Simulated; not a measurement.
Born–Oppenheimer molecular dynamics of C4H9BS (15 atoms, charge 0, multiplicity 1). It starts from a relaxed structure.

Method: UKS PBE-D4/STO-3G.

```yaml
ensemble: NVE (velocity Verlet)
time_step: 1 fs
steps_asked: 150
starting_velocities_drawn_for: 500 K
masses: H 10 u
seed: 844379
```

Frames 2 fs apart, positions in Å.

Velocities at 70.0 fs (Å/ps):

```
C -1.62 3.00 2.16
C -1.87 5.20 -1.61
B -0.69 -0.83 -9.21
S -1.67 -0.02 -1.52
C 0.07 2.09 5.98
C 0.47 -1.03 1.69
H 1.00 3.51 -0.14
H 6.10 -5.03 1.86
H -7.78 -9.24 -3.05
H -0.36 4.27 3.54
H -2.23 6.48 -0.79
H 0.29 -4.36 0.24
H 4.09 -5.26 -3.95
H 7.08 -0.53 1.71
H 1.45 -0.02 5.52
```

```xyz
15
Properties=species:S:1:pos:R:3 time_fs=70.0 energy_less_start_eV=0.481 T=216
C -1.916 1.164 1.772
C -1.547 0.547 0.589
B -0.725 1.365 -0.471
S 0.628 0.956 -1.458
C 0.854 -0.890 -1.366
C 1.904 -1.268 -0.253
H -2.487 0.625 2.606
H -1.786 2.232 1.852
H -1.749 -0.563 0.452
H -0.963 2.547 -0.474
H 1.322 -1.210 -2.341
H -0.108 -1.437 -1.168
H 2.061 -2.370 -0.330
H 2.969 -0.808 -0.427
H 1.498 -0.941 0.743
15
Properties=species:S:1:pos:R:3 time_fs=72.0 energy_less_start_eV=0.566 T=166
C -1.921 1.166 1.775
C -1.551 0.557 0.587
B -0.728 1.365 -0.487
S 0.625 0.956 -1.461
C 0.856 -0.886 -1.354
C 1.907 -1.269 -0.250
H -2.484 0.634 2.604
H -1.773 2.224 1.856
H -1.764 -0.580 0.447
H -0.963 2.554 -0.468
H 1.316 -1.197 -2.341
H -0.106 -1.445 -1.168
H 2.069 -2.380 -0.337
H 2.979 -0.810 -0.423
H 1.501 -0.942 0.753
15
Properties=species:S:1:pos:R:3 time_fs=74.0 energy_less_start_eV=0.568 T=164
C -1.927 1.160 1.773
C -1.555 0.562 0.585
B -0.736 1.370 -0.497
S 0.623 0.955 -1.466
C 0.860 -0.883 -1.343
C 1.914 -1.270 -0.248
H -2.477 0.644 2.599
H -1.759 2.221 1.863
H -1.778 -0.589 0.443
H -0.962 2.558 -0.462
H 1.308 -1.183 -2.340
H -0.102 -1.452 -1.169
H 2.076 -2.388 -0.342
H 2.980 -0.814 -0.418
H 1.508 -0.946 0.761
15
Properties=species:S:1:pos:R:3 time_fs=76.0 energy_less_start_eV=0.500 T=204
C -1.935 1.149 1.766
C -1.560 0.562 0.585
B -0.747 1.378 -0.501
S 0.620 0.954 -1.471
C 0.867 -0.881 -1.333
C 1.925 -1.270 -0.245
H -2.469 0.655 2.593
H -1.745 2.222 1.871
H -1.790 -0.591 0.442
H -0.960 2.559 -0.457
H 1.296 -1.169 -2.336
H -0.096 -1.456 -1.171
H 2.081 -2.393 -0.343
H 2.973 -0.819 -0.413
H 1.517 -0.952 0.767
15
Properties=species:S:1:pos:R:3 time_fs=78.0 energy_less_start_eV=0.417 T=253
C -1.942 1.137 1.755
C -1.566 0.555 0.583
B -0.761 1.389 -0.499
S 0.618 0.952 -1.477
C 0.875 -0.880 -1.326
C 1.938 -1.271 -0.243
H -2.461 0.666 2.587
H -1.731 2.225 1.881
H -1.800 -0.584 0.441
H -0.958 2.558 -0.454
H 1.283 -1.155 -2.331
H -0.087 -1.457 -1.172
H 2.085 -2.394 -0.343
H 2.960 -0.825 -0.406
H 1.528 -0.960 0.769
15
Properties=species:S:1:pos:R:3 time_fs=80.0 energy_less_start_eV=0.368 T=282
C -1.948 1.128 1.740
C -1.572 0.543 0.579
B -0.775 1.400 -0.492
S 0.615 0.951 -1.483
C 0.884 -0.879 -1.320
C 1.950 -1.274 -0.239
H -2.454 0.674 2.582
H -1.718 2.226 1.891
H -1.808 -0.570 0.442
H -0.955 2.557 -0.452
H 1.269 -1.141 -2.324
H -0.076 -1.456 -1.174
H 2.088 -2.391 -0.340
H 2.943 -0.831 -0.400
H 1.542 -0.971 0.769
15
Properties=species:S:1:pos:R:3 time_fs=82.0 energy_less_start_eV=0.372 T=280
C -1.952 1.125 1.724
C -1.577 0.527 0.572
B -0.788 1.408 -0.481
S 0.611 0.949 -1.488
C 0.892 -0.879 -1.315
C 1.959 -1.279 -0.236
H -2.448 0.679 2.580
H -1.705 2.224 1.901
H -1.815 -0.551 0.443
H -0.952 2.556 -0.450
H 1.255 -1.129 -2.317
H -0.062 -1.454 -1.176
H 2.091 -2.386 -0.334
H 2.926 -0.834 -0.394
H 1.559 -0.984 0.766
15
Properties=species:S:1:pos:R:3 time_fs=84.0 energy_less_start_eV=0.422 T=250
C -1.953 1.129 1.707
C -1.582 0.511 0.562
B -0.798 1.411 -0.469
S 0.607 0.948 -1.493
C 0.899 -0.878 -1.309
C 1.961 -1.287 -0.232
H -2.444 0.682 2.579
H -1.694 2.217 1.910
H -1.821 -0.532 0.444
H -0.950 2.557 -0.450
H 1.243 -1.119 -2.313
H -0.047 -1.450 -1.176
H 2.092 -2.379 -0.327
H 2.914 -0.835 -0.389
H 1.577 -0.998 0.763
15
Properties=species:S:1:pos:R:3 time_fs=86.0 energy_less_start_eV=0.481 T=216
C -1.954 1.138 1.693
C -1.586 0.502 0.551
B -0.803 1.408 -0.456
S 0.601 0.947 -1.497
C 0.906 -0.875 -1.304
C 1.957 -1.296 -0.229
H -2.440 0.682 2.579
H -1.683 2.206 1.917
H -1.828 -0.518 0.444
H -0.950 2.561 -0.450
H 1.233 -1.111 -2.310
H -0.031 -1.444 -1.176
H 2.095 -2.372 -0.317
H 2.906 -0.832 -0.386
H 1.596 -1.014 0.760
15
Properties=species:S:1:pos:R:3 time_fs=88.0 energy_less_start_eV=0.506 T=201
C -1.954 1.149 1.681
C -1.587 0.504 0.540
B -0.802 1.399 -0.445
S 0.593 0.947 -1.499
C 0.911 -0.871 -1.297
C 1.948 -1.305 -0.229
H -2.437 0.680 2.577
H -1.674 2.193 1.921
H -1.836 -0.512 0.443
H -0.950 2.566 -0.450
H 1.225 -1.105 -2.311
H -0.016 -1.439 -1.173
H 2.097 -2.369 -0.307
H 2.904 -0.826 -0.384
H 1.614 -1.030 0.760
15
Properties=species:S:1:pos:R:3 time_fs=90.0 energy_less_start_eV=0.495 T=207
C -1.954 1.159 1.674
C -1.588 0.515 0.530
B -0.795 1.388 -0.438
S 0.585 0.947 -1.501
C 0.914 -0.865 -1.292
C 1.937 -1.312 -0.231
H -2.433 0.678 2.574
H -1.665 2.180 1.924
H -1.845 -0.515 0.441
H -0.952 2.572 -0.450
H 1.221 -1.103 -2.314
H -0.004 -1.433 -1.170
H 2.099 -2.370 -0.297
H 2.905 -0.818 -0.383
H 1.630 -1.046 0.763
15
Properties=species:S:1:pos:R:3 time_fs=92.0 energy_less_start_eV=0.479 T=216
C -1.956 1.166 1.671
C -1.589 0.533 0.523
B -0.783 1.377 -0.434
S 0.575 0.948 -1.500
C 0.917 -0.858 -1.288
C 1.928 -1.313 -0.236
H -2.429 0.675 2.567
H -1.655 2.171 1.925
H -1.856 -0.525 0.437
H -0.954 2.575 -0.450
H 1.220 -1.102 -2.318
H 0.004 -1.429 -1.165
H 2.102 -2.377 -0.286
H 2.908 -0.809 -0.383
H 1.644 -1.062 0.771
```

Of the whole run (150 fs, mean temperature of the second half 215 K): The conserved energy stayed within 0.33 meV per atom of its start (net change 0.17 meV per atom), so the integration is sound. The temperature averaged 0.43 of the 500 K drawn at the start: a run that starts near a minimum puts about half its kinetic energy into the potential. A run of 0.15 ps of so small a system gives no equilibrium averages. Limits of this set-up: minimal basis.

Run time: 9.4 min on 1 thread of Intel(R) Xeon(R) Platinum 8375C CPU @ 2.90GHz (Ice Lake), with other jobs on the host, peak memory 0.15 GiB.
